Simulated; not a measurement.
Molecular dynamics of BF₂H₃O

input.yaml

```yaml
crystal:
  periodic: [false, false, false]
  atoms:
    - { symbol: B, position_ang: [0.01152, 0.231834, 0.123702] }
    - { symbol: O, position_ang: [0.019909, -0.095106, 1.630899] }
    - { symbol: H, position_ang: [-0.878547, -0.360271, 1.883665] }
    - { symbol: F, position_ang: [1.137293, -0.154658, -0.500762] }
    - { symbol: F, position_ang: [-1.182798, -0.043957, -0.453877] }
    - { symbol: H, position_ang: [0.084304, 1.600702, 0.358067] }
    - { symbol: H, position_ang: [0.020018, 1.102256, 1.283906] }
basis:
  gaussian: { orbitals: cc-pVDZ }
hamiltonian:
  xc: pbe0
  dispersion: d4
md:
  timestep: 0.5
  n_steps: 200
  ensemble: nve
  temperature: 300.0
  initial_velocities: maxwell_boltzmann
  seed: 9116
```

Launched with:

```bash
$ dft run input.yaml --threads 1 --pin off --max-ram 2048MiB --backend cpu --events-out ev --progress --plain --runs-dir out
```

It starts at the highest image of a converged band. Of that band: Neighbouring images differ by up to 1.3 eV, so the band resolves the path poorly. A vibrational analysis at the climbing image gives one clearly imaginary mode, 1386i cm⁻¹: a first-order saddle point.

Output, in part (step lines, the closing report, with atoms numbered from 0):

```
md step     0: t =     0.00 fs  T =   300.0 K  F+E_penalty+E_count = -8200.12096878 eV  E_kin = 0.193890 eV  conserved = -8199.92707879 eV  (25 SCF iters)
md step     1: t =     0.50 fs  T =   291.0 K  F+E_penalty+E_count = -8200.11496924 eV  E_kin = 0.188051 eV  conserved = -8199.92691807 eV  (31 SCF iters)
md step     2: t =     1.00 fs  T =   267.3 K  F+E_penalty+E_count = -8200.09937638 eV  E_kin = 0.172760 eV  conserved = -8199.92661637 eV  (31 SCF iters)
md step     3: t =     1.50 fs  T =   235.9 K  F+E_penalty+E_count = -8200.07877428 eV  E_kin = 0.152480 eV  conserved = -8199.92629472 eV  (31 SCF iters)
md step     4: t =     2.00 fs  T =   204.4 K  F+E_penalty+E_count = -8200.05815672 eV  E_kin = 0.132107 eV  conserved = -8199.92604934 eV  (31 SCF iters)
md step     5: t =     2.50 fs  T =   178.6 K  F+E_penalty+E_count = -8200.04137833 eV  E_kin = 0.115444 eV  conserved = -8199.92593469 eV  (31 SCF iters)
md step     6: t =     3.00 fs  T =   161.4 K  F+E_penalty+E_count = -8200.03024929 eV  E_kin = 0.104286 eV  conserved = -8199.92596377 eV  (31 SCF iters)
md step     7: t =     3.50 fs  T =   152.0 K  F+E_penalty+E_count = -8200.02432543 eV  E_kin = 0.098218 eV  conserved = -8199.92610713 eV  (31 SCF iters)
[... lines left out ...]
Total energy: -8200.43522347 eV, -301.3604360079 hartree
Atom 0 at     0.025671     0.493739    -0.992737 Å, force     1.418650    -0.685801    -1.675079 eV/Å
Atom 1 at    -0.145213    -0.313650     2.623383 Å, force    -1.944463     0.141453    -0.330682 eV/Å
Atom 2 at    -1.093205    -0.215119     2.329536 Å, force     1.164308    -0.317700     0.749221 eV/Å
Atom 3 at     1.141308    -0.116875    -0.620661 Å, force     0.435861     0.222430     0.512493 eV/Å
Atom 4 at    -1.058394     0.024642    -0.463266 Å, force    -1.505034     0.118458     0.746182 eV/Å
Atom 5 at     0.112714     1.193884    -1.972136 Å, force    -0.395075     0.384948     0.454800 eV/Å
Atom 6 at     0.254945     0.018902     1.825203 Å, force     0.825753     0.136211    -0.456935 eV/Å
Dipole moment:    -0.203608     0.315355    -0.473041 e Å
```

The steps, from the saved trajectory:

```
time (fs)  T (K)  potential energy less start (eV)  conserved less start (meV/atom)
        0    300                             0.000                             0.00
        3    161                             0.091                             0.16
        6    127                             0.113                             0.18
        9    340                            -0.025                             0.06
       12    591                            -0.187                             0.11
       15   1215                            -0.593                            -0.22
       18   1310                            -0.652                             0.11
       21   1683                            -0.895                            -0.20
       24   1612                            -0.848                            -0.03
       27   1308                            -0.651                             0.12
       30   1259                            -0.620                            -0.09
       33   1216                            -0.592                            -0.03
       36   1105                            -0.519                             0.15
       39   1241                            -0.609                            -0.16
       42   1116                            -0.528                             0.01
       45   1034                            -0.473                             0.14
       48   1197                            -0.580                            -0.09
       51   1204                            -0.584                            -0.03
       54   1049                            -0.483                             0.20
       57   1149                            -0.550                            -0.18
       60    974                            -0.436                            -0.04
       63    843                            -0.350                             0.19
       66    944                            -0.417                            -0.12
       69    963                            -0.429                            -0.17
       72    821                            -0.335                             0.22
       75    873                            -0.372                            -0.16
       78    728                            -0.278                            -0.16
       81    685                            -0.248                             0.16
       84    813                            -0.332                            -0.07
       87    840                            -0.351                            -0.23
       90    709                            -0.263                             0.19
       93    812                            -0.331                             0.03
       96    836                            -0.348                            -0.17
       99    688                            -0.250                             0.11
```

The run went to its last step. The conserved energy stayed within 0.28 meV per atom of its start (net change -0.14 meV per atom), so the integration is sound. The kinetic energy rose, since the run started high on the potential surface and went downhill. It ends in pieces (BF2H + H2O), so much of that is their flight and rotation, not heat. A run of 0.1 ps of so small a system gives no equilibrium averages. The orbitals stay closed-shell, which can raise the energy where a bond breaks towards radicals; this wasn't checked here.

Between its relaxed ends the band would form B1–H6, O2–H7 and break H6–H7. These pairs go: B1–H6 1.39 → 1.21 Å, O2–H7 1.25 → 0.95 Å, H6–H7 1.05 → 3.98 Å. In the last frame they stand as after the step (other bonds may differ from the relaxed reactants and products). Also parted: B1–O2 1.54 → 3.71 Å. It ends as BF2H + H2O. Pairs count as bonded within 1.25 times the sum of covalent radii (0.12 Å more for H–H).

Last frame:

```xyz
7
Properties=species:S:1:pos:R:3
B 0.026 0.494 -0.993
O -0.145 -0.314 2.623
H -1.093 -0.215 2.329
F 1.141 -0.117 -0.621
F -1.058 0.025 -0.463
H 0.113 1.194 -1.972
H 0.255 0.019 1.825
```

Time of the run: 5.6 min on 1 thread of Arm Neoverse V2, on a shared host, peak memory 0.12 GiB.
